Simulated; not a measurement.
Values are calculated unless marked as measured or tabulated.
Problem. Po I, configuration [Xe] 4f14 5d10 6s1.75 6p4 7s0.25 (fractional occupations, a model configuration). Code: a radial shooting solver on a logarithmic mesh with Libxc functionals. Model: scalar-relativistic Kohn-Sham, HCTH/407, spin-polarised, spherical densities, point nucleus; open shells are filled with parallel spins first (spin-orbit coupling, left out, can overturn this in heavy ions). Some entries of the table are withheld. Estimate them.

| orbital | occ. | eigenvalue (Ry) | <1/r> (bohr^-1) |
|---|---|---|---|
| 1s up | 1 | -6855.137 | 105.3 |
| 1s down | 1 | -6855.133 | 105.3 |
| 2s up | 1 | -1238.288 | 24.76 |
| 2s down | 1 | -1238.286 | 24.76 |
| 2p up | 3 | -1056.412 | 21.54 |
| 2p down | 3 | -1056.409 | 21.54 |
| 3s up | 1 | -300.8407 | 9.170 |
| 3s down | 1 | -300.8387 | 9.170 |
| 3p up | 3 | -249.0648 | 8.243 |
| 3p down | 3 | -249.0626 | 8.243 |
| 3d up | 5 | -197.9648 | 7.724 |
| 3d down | 5 | -197.9628 | 7.724 |
| 4s up | 1 | -70.14601 | 3.964 |
| 4s down | 1 | -70.14301 | 3.964 |
| 4p up | 3 | -53.17507 | 3.549 |
| 4p down | 3 | -53.17168 | 3.549 |
| 4d up | 5 | -34.05573 | 3.198 |
| 4d down | 5 | -34.05174 | 3.198 |
| 4f up | 7 | -13.03479 | 2.822 |
| 4f down | 7 | -13.03028 | 2.822 |
| 5s up | 1 | -12.82946 | 1.697 |
| 5s down | 1 | -12.82179 | 1.697 |
| 5p up | 3 | -7.98694 | 1.458 |
| 5p down | 3 | -7.98047 | 1.458 |
| 5d up | 5 | -2.60926 | 1.122 |
| 5d down | 5 | -2.58732 | 1.129 |
| 6s up | 1 | (1) | 0.6305 |
| 6s down | 0.75 | (2) | 0.6401 |
| 6p up | 3 | -0.54128 | (3) |
| 6p down | 1 | -0.41435 | (4) |
| 7s down | 0 | -0.13092 | 0.2043 |
| 7s up | 0.25 | -0.08304 | 0.1817 |

Solution. 
(1) 6s up eigenvalue (Ry): -1.39537
(2) 6s down eigenvalue (Ry): -1.27024
(3) 6p up <1/r> (bohr^-1): 0.4692
(4) 6p down <1/r> (bohr^-1): 0.4435

Cost: the calculation behind this needed 1 s of wall time on one thread (processor not recorded).
